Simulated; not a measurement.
Reaction (formal exchange of groups at a C–C bond): `O=CC[SiH2]O` + `CCN` → `NCCC=O` + `C[SiH2]O`

Computed with an electronic-structure code on PBE0-D4/def2-TZVP structures; ΔE is electronic, products minus reactants. CBS: MP2 limit from def2 TZ/QZ plus the TZ coupled-cluster correction, frozen cores. This one scheme is used for every species. DFT in def2-TZVPP. B3LYP here is the variant with VWN-RPA as its local correlation; programs differ in this. Each species was taken in one conformer, which may not be the lowest.

```tsv
level	ΔE (kcal/mol)	difference from CCSD(T)/CBS
PBE-D4	3.6	1.3
B3LYP-D4	3.1	0.8
ωB97X-V	2.5	0.2
r2SCAN	3.5	1.2
HF/def2-TZVPP	0.6	-1.7
CCSD/def2-TZVPP	1.8	-0.5
CCSD(T)/def2-TZVPP	2.3	0.0
HF/def2-QZVPP	0.5	-1.8
MP2/def2-QZVPP	2.5	0.2
MP2/CBS(def2)	2.6	0.3
CCSD(T)/CBS	2.3	0
```

Largest T1 diagnostic among the species: 0.014.

The D4 term adds +0.9 kcal/mol with B3LYP and +0.5 kcal/mol with PBE0; it sums over pairs of atoms, weighted by their polarisabilities, and B3LYP, whose exchange is more repulsive, gets the larger term. In def2-TZVPP, CCSD(T) changes the Hartree–Fock value by +1.7 kcal/mol (the triples alone add +0.5 kcal/mol) and MP2 changes it by +1.9 kcal/mol.

CCSD(T)/CBS has its own doubt, a few kJ/mol and more with outer-core shells, so smaller differences from it don't rank the levels.

Wall times of runs on species here (9 to 12 atoms): PBE-D4/def2-TZVPP single point (4 runs), 1.2 to 4.2 s each; wB97X-V/def2-TZVPP single point (4 runs), 3.1 to 7.5 s each; MP2/def2-QZVPP single point (3 runs), 8.5 to 21 s each; PBE0-D4/def2-TZVP vibrational analysis (3 runs), 47 s to 2.1 min each. They ran on 2 to 4 threads of Arm Neoverse V2 (where recorded). Some hosts were shared with other jobs. The program was a development build.
